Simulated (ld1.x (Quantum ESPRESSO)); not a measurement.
# Scattering properties, TM potential for Rn (Z = 86)

Rn, norm-conserving Troullier–Martins (Kleinman–Bylander form), made with ld1.x (Quantum ESPRESSO) 7.5 (LDA (PZ), scalar-relativistic). Core [Xe] 4f14 5d10, reference 6s2 6p6. Waves: 6p (bound): rc 2.15 bohr; 6s (bound): rc 1.75 bohr. Local part: the s channel. Core correction: none.

The phase is arctan(r·u′/u) with u = r·R(r), unwrapped; energies in Ry, scanned from -4 to 5 Ry. A pole is an energy at which the radial function vanishes at the test radius. The pseudo phase is shifted by a multiple of π to meet the all-electron one at the reference energy, and phase errors are pseudo minus all-electron; the curves can meet again beyond the range given. Levels narrower than the energy grid can be missing from the lists of poles.

Q: For each channel, where are the poles, and over which energies does the pseudopotential scatter like the atom?

A:

```
channel  radius (bohr)  reference energy (Ry)  poles, all-electron  poles, pseudo  unbroken range about the reference energy with phases within 0.05 rad  phase error 1 Ry above the reference energy (rad)
      s           2.34                  -1.63                -0.31          -0.33                                                              below 2.7                                             -0.002
      p           2.34                  -0.58                 1.92           1.80                                                              below 3.9                                             -0.004
```

Phases in the s channel:

```json
{"E (Ry)": "-4.00", "all-electron": "1.247", "pseudo": "1.246"}
{"E (Ry)": "-3.76", "all-electron": "1.219", "pseudo": "1.218"}
{"E (Ry)": "-3.52", "all-electron": "1.183", "pseudo": "1.182"}
{"E (Ry)": "-3.28", "all-electron": "1.134", "pseudo": "1.133"}
{"E (Ry)": "-3.04", "all-electron": "1.065", "pseudo": "1.062"}
{"E (Ry)": "-2.80", "all-electron": "0.957", "pseudo": "0.954"}
{"E (Ry)": "-2.56", "all-electron": "0.773", "pseudo": "0.769"}
{"E (Ry)": "-2.32", "all-electron": "0.426", "pseudo": "0.421"}
{"E (Ry)": "-2.08", "all-electron": "-0.176", "pseudo": "-0.179"}
{"E (Ry)": "-1.84", "all-electron": "-0.769", "pseudo": "-0.770"}
{"E (Ry)": "-1.60", "all-electron": "-1.109", "pseudo": "-1.109"}
{"E (Ry)": "-1.36", "all-electron": "-1.290", "pseudo": "-1.290"}
{"E (Ry)": "-1.12", "all-electron": "-1.397", "pseudo": "-1.398"}
{"E (Ry)": "-0.88", "all-electron": "-1.468", "pseudo": "-1.469"}
{"E (Ry)": "-0.64", "all-electron": "-1.519", "pseudo": "-1.521"}
{"E (Ry)": "-0.40", "all-electron": "-1.558", "pseudo": "-1.560"}
{"E (Ry)": "-0.16", "all-electron": "-1.590", "pseudo": "-1.592"}
{"E (Ry)": "0.08", "all-electron": "-1.616", "pseudo": "-1.620"}
{"E (Ry)": "0.32", "all-electron": "-1.640", "pseudo": "-1.644"}
{"E (Ry)": "0.56", "all-electron": "-1.661", "pseudo": "-1.667"}
{"E (Ry)": "0.80", "all-electron": "-1.682", "pseudo": "-1.689"}
{"E (Ry)": "1.04", "all-electron": "-1.702", "pseudo": "-1.710"}
{"E (Ry)": "1.28", "all-electron": "-1.722", "pseudo": "-1.732"}
{"E (Ry)": "1.52", "all-electron": "-1.742", "pseudo": "-1.756"}
{"E (Ry)": "1.76", "all-electron": "-1.764", "pseudo": "-1.781"}
{"E (Ry)": "2.00", "all-electron": "-1.788", "pseudo": "-1.810"}
{"E (Ry)": "2.24", "all-electron": "-1.815", "pseudo": "-1.843"}
{"E (Ry)": "2.48", "all-electron": "-1.845", "pseudo": "-1.883"}
{"E (Ry)": "2.72", "all-electron": "-1.881", "pseudo": "-1.933"}
{"E (Ry)": "2.96", "all-electron": "-1.924", "pseudo": "-1.999"}
{"E (Ry)": "3.20", "all-electron": "-1.979", "pseudo": "-2.089"}
{"E (Ry)": "3.44", "all-electron": "-2.049", "pseudo": "-2.219"}
{"E (Ry)": "3.68", "all-electron": "-2.145", "pseudo": "-2.420"}
{"E (Ry)": "3.92", "all-electron": "-2.281", "pseudo": "-2.736"}
{"E (Ry)": "4.16", "all-electron": "-2.479", "pseudo": "-3.178"}
{"E (Ry)": "4.40", "all-electron": "-2.769", "pseudo": "-3.624"}
{"E (Ry)": "4.64", "all-electron": "-3.150", "pseudo": "-3.946"}
{"E (Ry)": "4.88", "all-electron": "-3.539", "pseudo": "-4.151"}
```

Run time: the calculation behind this took 4.1 s (wall time) on one thread (processor not recorded).
